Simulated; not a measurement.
Input (RI-MP2/def2-QZVPPD):
A basis named .json is the Basis Set Exchange file of that set.

Input:
```yaml
crystal:
  periodic: [false, false, false]
  atoms:
    - {symbol: Cs, position_ang: [-0.00000000, -0.00000000, -0.33804873]}
    - {symbol: F, position_ang: [0.00000000, 0.00000000, 2.06585338]}
basis:
  gaussian:
    orbitals: def2-QZVPPD.json
    fitting: {mean_field: def2-universal-jkfit, correlation: def2-QZVPPD-RIFIT.json}
total_charge: -1
magnetization: {spin_polarized: true, initial_magnetization: 1}
correlation: {method: mp2, electrons: outside_noble_gas}
```

End of the output:

```
integrals: 0.04 GiB planned
207 factors; integrals over basis functions are off by at most 1.4e0 eV
328 factors; integrals over basis functions are off by at most 7.1e-1 eV
mean field: 0.19 GiB planned
mean field evaluation 1: about -3242.5038 eV, gradient 3.6e1 eV
mean field evaluation 2: about -3245.2473 eV, gradient 3.7e1 eV
mean field evaluation 4: about -3248.7674 eV, gradient 1.7e0 eV
mean field evaluation 8: about -3248.8496 eV, gradient 6.3e-3 eV
mean field evaluation 16: about -3247.9732 eV, gradient 1.6e0 eV
mean field evaluation 32: about -3247.9378 eV, gradient 5.6e-1 eV
mean field evaluation 64: about -3248.8233 eV, gradient 1.3e0 eV
mean field -3248.84957958 eV, -119.3930199000 hartree, gradient 1.9e-6 eV, S^2 0.750061; 15 other end points of the search recorded, 0 dependent functions left out
5 core orbitals not correlated, not the lowest: weight in the atoms' cores, before any rotation towards them, 0.883 or more for the frozen orbitals, at most 0.105 for the correlated occupied ones
reference -3248.84957958 eV, -119.3930199000 hartree; 5, 4 occupied and 118, 119 virtual orbitals, 328 factors
second order -8.31257087 eV of doubles, -0.00000000 eV of singles
Total energy: -3257.16215045 eV, -119.6985012451 hartree
```

This state (charge -1, doublet) is run at the relaxed geometry of the species with charge 0 and multiplicity 1.
